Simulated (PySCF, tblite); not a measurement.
Isomers of C3H9NOSi2. All values are computed: GFN2-xTB (tblite) harmonic vibrations without scaling, gas phase. The method is semi-empirical: single wavenumbers can be off by several per cent or more. Modes of hydrogen on silicon can be 10 to 20 % off. One conformer each.

Electronic energies: PBE0/pcSseg-1 single points on the GFN2-xTB geometries (PySCF, gas phase).

```tsv
SMILES	electronic energy, lowest = 0 (kcal/mol)
C[SiH2]O[Si@H](C)C#N	0.0
O=CN[C@]1([SiH3])C[SiH2]1	86.4
C=N[Si@H]1CC[SiH2]O1	12.4
```

**Question.** How do GFN2-xTB zero-point energies change the relative energies?

**Answer.** 
```
                   SMILES  ZPE (kcal/mol)  of it from modes above 1550 cm⁻¹  electronic (kcal/mol)  with ZPE, lowest = 0 (kcal/mol)  lowest mode (cm⁻¹)  rings
     C[SiH2]O[Si@H](C)C#N            69.5                              39.1                    0.0                              0.0                   9      0
     C=N[Si@H]1CC[SiH2]O1            71.8                              37.7                   12.4                             14.6                  66      1
O=CN[C@]1([SiH3])C[SiH2]1            68.4                              36.4                   86.4                             85.3                  52      1
```

The zero-point energies span 3.4 kcal/mol, from `O=CN[C@]1([SiH3])C[SiH2]1` to `C=N[Si@H]1CC[SiH2]O1`. The order is unchanged.

**Question.** And how do the electronic energies of GFN2-xTB itself compare?

**Answer.** `C[SiH2]O[Si@H](C)C#N` 15.5; `C=N[Si@H]1CC[SiH2]O1` 0.0; `O=CN[C@]1([SiH3])C[SiH2]1` 76.8 kcal/mol, lowest = 0. Against the energies above, taken from the same isomer `C[SiH2]O[Si@H](C)C#N`, the largest difference is 27.9 kcal/mol.

Wall times with 16 atoms in the input: PBE0/pcSseg-1 NMR shielding in PySCF (3 runs), 41 to 60 s each. They ran on one thread of Arm Neoverse N1. The times give a sense of scale. The hosts were shared with other jobs.
